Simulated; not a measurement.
Species: Md XCV. Configuration: [He] 2s1 2p4 (not the ground configuration).

Method: scalar-relativistic Kohn-Sham, r2SCAN, spin-unpolarised, spherical densities, finite nucleus; meta-GGA in the generalised Kohn-Sham scheme; Fermi nuclear charge, rms radius 5.89 fm (estimated from 0.836 A^(1/3) + 0.57 fm); computed with a radial shooting solver on a logarithmic mesh with Libxc functionals.

Energy parts (Ry):
total: -37417.3712
kinetic: 50653.1646
electron-nucleus: -89125.3545
Hartree: 1360.4565
exchange-correlation: -305.6379

Orbitals (lengths in bohr, moments of r in powers of bohr):
| orbital | occ. | eigenvalue (Ry) | <1/r> | <r^4> |
|---|---|---|---|---|
| 1s | 2 | -11657.90 | 147.0 | 1.157e-07 |
| 2s | 1 | -2903.001 | 35.54 | 0.00001372 |
| 2p | 4 | -2488.126 | 28.00 | 0.00001326 |
| 3s | 0 | -1200.209 | 14.18 | 0.0003627 |
| 3p | 0 | -1079.880 | 12.04 | 0.0004170 |
| 3d | 0 | -1016.781 | 11.11 | 0.0002736 |

The highest occupied level is 2p at -33853 eV. Summed over all electrons, <r^2> = 0.01357 bohr^2, which gives a Langevin (diamagnetic) susceptibility term of -0.0107 x 10^-6 cm^3/mol.

The calculation behind this took 0.05 s of wall time on one thread (processor not recorded).
